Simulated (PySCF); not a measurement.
A single conformation, no relativistic terms, no solvent, equivalent nuclei averaged. GFN2-xTB structure; PBE0/pcSseg-1 with gauge-including orbitals; PySCF 2.14.0 with density-fitted response routines.

References, each an isolated molecule treated in the same way: $^{1}$H (σ = 31.72 ppm) and $^{13}$C (σ = 186.93 ppm) vs TMS. Shifts are as computed. Against solution values, carbons near 30 ppm lie about +3 ppm off and those near 130 ppm about +5 ppm. Of 1211 compounds with measured shifts, 218 miss one by over three times the rms of a fit or turn the order of signals round; such compounds aren't used in these exercises. OH and NH positions are gas-phase values without hydrogen bonding to other molecules.

Question: Order these molecules by the shift of their most shielded carbon-bound hydrogen, lowest δ first.
A. Cc1pcpc(C)c1C
B. C=C[C@H]1CN1
C. Cn1cpc(C2CC2)n1
D. Cc1cccc(C#N)p1

Answer: C (0.70 ppm, hydrogen on a three-membered-ring carbon), B (1.65 ppm, hydrogen on an aziridine ring carbon), A (2.62 ppm, hydrogen on a methyl carbon on an aromatic ring), D (2.95 ppm, hydrogen on a methyl carbon on an aromatic ring).

Question: Order these molecules by the shift of their most deshielded carbon, lowest δ first.
A. C=C[C@H]1CN1
B. Cc1cccc(C#N)p1
C. C#C[SiH2][Si](C)([SiH3])[SiH3]
D. Cc1pcpc(C)c1C

Answer: C (106.6 ppm, terminal alkyne carbon), A (150.3 ppm, alkene CH), B (182.2 ppm, substituted aromatic carbon), D (194.7 ppm, aromatic CH).

Question: How many $^{13}$C and $^{1}$H signals does each give (equivalence by symmetry and fast rotation, but not about amide C–N or C=N bonds)? `C=C[C@H]1CN1`, `C#C[SiH2][Si](C)([SiH3])[SiH3]`, `Cc1cccc(C#N)p1`, `Cn1cpc(C2CC2)n1`, `Cc1pcpc(C)c1C`

Answer: C=C[C@H]1CN1: 4 C, 7 H; C#C[SiH2][Si](C)([SiH3])[SiH3]: 3 C, 4 H; Cc1cccc(C#N)p1: 7 C, 4 H; Cn1cpc(C2CC2)n1: 5 C, 5 H; Cc1pcpc(C)c1C: 5 C, 3 H.

Time and hardware: 5 timed runs behind this (PBE0/pcSseg-1 NMR shielding; inputs of 12 to 19 atoms) took 7.9 s to 1.8 min of wall time each (median 52 s), on one thread of various AMD EPYC and Arm Neoverse processors (where recorded). Some hosts were shared with other jobs.
